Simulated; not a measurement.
C₂₀H₂₈B. The state is a doublet with charge 0. Geometry PBE-D4/def2-SVP; atoms count from 1.

Cartesian coordinates in Å:
```
B -2.780 -1.625 -1.207
C 0.776 -1.447 -3.017
C -2.120 -1.870 1.334
C -2.664 0.420 0.474
C -0.308 0.186 -0.521
C -1.068 2.320 0.795
C -0.516 0.062 1.825
C 1.101 2.385 -0.363
C 0.002 -1.304 -0.017
C 2.350 -1.732 -1.039
C 1.757 0.127 0.609
C 1.846 0.577 -1.904
C 1.050 2.018 2.127
C -2.871 -1.084 0.252
C 1.966 -0.911 -2.290
C -0.657 -1.401 1.381
C -1.174 0.798 0.629
C 1.101 0.865 -0.584
C 0.392 2.752 0.942
C 0.978 0.497 1.908
C 1.535 -1.338 0.199
H -2.645 -2.821 -1.410
H -3.011 -0.898 -2.160
H 0.178 -0.793 -3.671
H 0.617 -2.533 -3.097
H -2.158 -2.960 1.124
H -2.579 -1.715 2.336
H -3.093 1.002 -0.369
H -3.193 0.754 1.396
H -0.829 0.221 -1.499
H -1.530 2.831 -0.078
H -1.663 2.619 1.686
H -1.026 0.280 2.789
H 0.607 2.894 -1.220
H 2.155 2.739 -0.352
H -0.348 -2.091 -0.717
H 2.225 -2.816 -1.246
H 3.428 -1.579 -0.814
H 2.832 0.389 0.729
H 1.355 1.142 -2.727
H 2.868 1.006 -1.804
H 0.538 2.291 3.075
H 2.109 2.340 2.232
H -3.978 -1.310 0.335
H 2.831 -0.986 -3.002
H -0.081 -2.085 2.039
H 0.447 3.850 1.106
H 1.451 -0.033 2.764
H 1.794 -2.035 1.023
```

Single mean-field runs in def2-TZVP are fitted with def2-universal-jkfit.

**Question.** Estimate the Mulliken populations of the heavy atoms from the PBE0/def2-TZVP orbitals of the program.

**Answer.** 
```json
{"atom": "B1", "charge (e)": "-0.14", "spin (α − β)": "0.00"}
{"atom": "C2", "charge (e)": "-0.39", "spin (α − β)": "1.08"}
{"atom": "C3", "charge (e)": "-0.23", "spin (α − β)": "0.00"}
{"atom": "C4", "charge (e)": "-0.23", "spin (α − β)": "0.00"}
{"atom": "C5", "charge (e)": "-0.22", "spin (α − β)": "0.01"}
{"atom": "C6", "charge (e)": "-0.27", "spin (α − β)": "0.00"}
{"atom": "C7", "charge (e)": "-0.15", "spin (α − β)": "0.00"}
{"atom": "C8", "charge (e)": "-0.28", "spin (α − β)": "0.00"}
{"atom": "C9", "charge (e)": "-0.14", "spin (α − β)": "0.01"}
{"atom": "C10", "charge (e)": "-0.28", "spin (α − β)": "0.00"}
{"atom": "C11", "charge (e)": "-0.17", "spin (α − β)": "0.00"}
{"atom": "C12", "charge (e)": "-0.29", "spin (α − β)": "0.00"}
{"atom": "C13", "charge (e)": "-0.28", "spin (α − β)": "0.00"}
{"atom": "C14", "charge (e)": "0.02", "spin (α − β)": "0.00"}
{"atom": "C15", "charge (e)": "0.11", "spin (α − β)": "-0.08"}
{"atom": "C16", "charge (e)": "-0.01", "spin (α − β)": "0.00"}
{"atom": "C17", "charge (e)": "0.07", "spin (α − β)": "0.00"}
{"atom": "C18", "charge (e)": "0.13", "spin (α − β)": "0.00"}
{"atom": "C19", "charge (e)": "0.16", "spin (α − β)": "0.00"}
{"atom": "C20", "charge (e)": "0.03", "spin (α − β)": "0.00"}
{"atom": "C21", "charge (e)": "0.02", "spin (α − β)": "0.00"}
```
Mulliken values depend strongly on the basis.

**Question.** Where does the spin sit?

**Answer.** Summed by element: B 0.00, C 1.02, H -0.02, of 1 unpaired in all. Largest on single atoms: C2 1.08, C15 -0.08, H45 0.07.

**Question.** And the Mayer bond orders between heavy atoms (over 0.3)?

**Answer.** B1–C14 1.08 (1.56 Å); C2–C15 0.98 (1.49 Å); C3–C14 1.00 (1.53 Å); C3–C16 0.98 (1.54 Å); C4–C14 0.99 (1.53 Å); C4–C17 0.99 (1.54 Å); C5–C9 1.08 (1.60 Å); C5–C17 1.01 (1.56 Å); C5–C18 0.98 (1.57 Å); C6–C17 1.01 (1.53 Å); C6–C19 1.00 (1.53 Å); C7–C16 0.99 (1.54 Å); C7–C17 1.03 (1.55 Å); C7–C20 1.00 (1.56 Å); C8–C18 1.02 (1.54 Å); C8–C19 1.00 (1.53 Å); C9–C16 0.97 (1.55 Å); C9–C21 0.95 (1.55 Å); C10–C15 1.01 (1.54 Å); C10–C21 0.94 (1.53 Å); C11–C18 1.02 (1.55 Å); C11–C20 1.00 (1.56 Å); C11–C21 1.00 (1.54 Å); C12–C15 1.00 (1.54 Å); C12–C18 0.94 (1.54 Å); C13–C19 1.02 (1.54 Å); C13–C20 0.97 (1.54 Å).
